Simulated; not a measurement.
Correlation energies from several functionals, in hartree. Species: Ba+ [Xe] 6s1; Sb3+ [Kr] 4d10 5s2; K [Ar] 4s1; Cd+ [Kr] 4d10 5s1; Si4+ [Ne]. All-electron calculation, non-relativistic Kohn-Sham, exchange-only LDA, spin-polarised, spherical densities, point nucleus. Program: a radial shooting solver on a logarithmic mesh with Libxc functionals. Every spin shell is full or empty, so the densities are truly spherical. Functionals are evaluated on that one density, not self-consistently.

functional	Ba+	Sb3+	K	Cd+	Si4+
PW92	-5.3180	-4.7259	-1.4867	-4.5043	-0.87605
VWN5	-5.3407	-4.7466	-1.4936	-4.5243	-0.88057
PZ	-5.3186	-4.7247	-1.4842	-4.5017	-0.87339
Wigner	-2.9133	-2.5870	-0.94673	-2.5016	-0.53524
PBEsol	-3.3733	-2.9654	-0.84717	-2.8369	-0.45924
LYP	-2.8071	-2.4949	-0.78070	-2.3914	-0.42882
PW91	-3.2231	-2.8355	-0.79700	-2.7081	-0.43287
OP (B88)	-2.7260	-2.4259	-0.75162	-2.3236	-0.43374
revTPSS	-3.0183	-2.6523	-0.74869	-2.5364	-0.40135
SCAN	-2.9873	-2.6183	-0.72150	-2.5046	-0.37832
r2SCAN	-3.0066	-2.6338	-0.72849	-2.5185	-0.38190
B95	-3.6634	-3.2218	-0.85230	-3.0470	-0.46902
Tao-Mo	-2.8859	-2.5342	-0.67292	-2.4199	-0.35294

Run times: 5 timed runs behind this took 0.2 to 0.48 s of wall time each (median 0.43 s), on one thread (processor not recorded).
